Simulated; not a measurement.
The gradient vanishes at this geometry of SnHF.

```xyz
3

Sn     0.0000     0.0000     0.0336
H      0.0000     0.0000     2.0422
F      0.0000     0.0000    -2.0759
```
Charge 0, spin multiplicity 1.

### Question
Minimum or saddle, according to PBE-D3(BJ)/def2-TZVP with def2 ECPs, restricted as run?

### Answer
Saddle of order 2, 933i, 933i cm⁻¹. Modes (cm⁻¹): 933i, 933i, 400, 1222. The lowest imaginary mode moves mainly H2. Stepping along it and relaxing lowers the energy by 2.22 eV: the bonds are kept, in a shape that is bent, 93° (that point against this one: H–Sn 1.81 against 2.01 Å; F–Sn 1.97 against 2.11 Å; sorted bond angles differing by up to 87°), and the point group is then Cs (minimum). The finite-difference Hessian keeps the D3 coordination weights fixed.
